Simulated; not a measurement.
Coulomb parameter of the 5f shell of neutral curium in the model configuration [Rn] 5f6 6d1 7s2 7p1, as a second difference U = [E(n + 0.5) + E(n - 0.5) - 2 E(n)] / (0.5)^2 with all orbitals relaxed. "Bare": the charge of the atom changes with n. "Screened": the 7p shell takes up the change at fixed total charge, which measures U(5f,5f) + U(7p,7p) - 2 U(5f,7p). All-electron calculation, scalar-relativistic Kohn-Sham, LDA (Slater exchange, Perdew-Wang correlation), spin-unpolarised, spherical densities, finite nucleus; Fermi nuclear charge, rms radius 5.8153 fm. Program: a radial shooting solver on a logarithmic mesh with Libxc functionals.

case,configuration,E - E(n) (eV)
start,[Rn] 5f6 6d1 7s2 7p1,0.000
bare +0.5,[Rn] 5f6.5 6d1 7s2 7p1,-5.430
bare -0.5,[Rn] 5f5.5 6d1 7s2 7p1,8.299
screened +0.5,[Rn] 5f6.5 6d1 7s2 7p0.5,-4.993
screened -0.5,[Rn] 5f5.5 6d1 7s2 7p1.5,6.489

U(bare) = 11.477 eV, U(screened by 7p) = 5.982 eV, against the Slater integral F0(5f,5f) = 21.149 eV with frozen orbitals. The step up makes a negative ion, whose loosely bound charge lowers the bare value.

Run times: 5 timed runs behind this took 0.17 to 0.19 s of wall time each (median 0.18 s), on one thread (processor not recorded).
